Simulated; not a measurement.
All-electron atom: Yb4+ in [Kr] 4d10 4f12 5s2 5p4 6s2 (not the ground configuration). All-electron calculation, scalar-relativistic Kohn-Sham, PBEsol, spin-polarised, spherical densities, finite nucleus; open shells are filled with parallel spins first (spin-orbit coupling, left out, can overturn this in heavy ions); Fermi nuclear charge, rms radius 5.3108 fm. Program: a radial shooting solver on a logarithmic mesh with Libxc functionals.

X-ray form factor f0, the Fourier transform of the density (f0(0) = 66):

| sin(theta)/lambda (1/angstrom) | f0 (electrons) |
|---|---|
| 0.05 | 65.306 |
| 0.1 | 63.416 |
| 0.15 | 60.769 |
| 0.2 | 57.793 |
| 0.25 | 54.748 |
| 0.3 | 51.737 |
| 0.4 | 45.936 |
| 0.5 | 40.619 |
| 0.6 | 35.977 |
| 0.8 | 28.684 |
| 1 | 23.488 |
| 1.25 | 19.194 |
| 1.5 | 16.513 |
| 2 | 13.005 |

The run behind this took 0.4 s of wall time on one thread (processor not recorded).
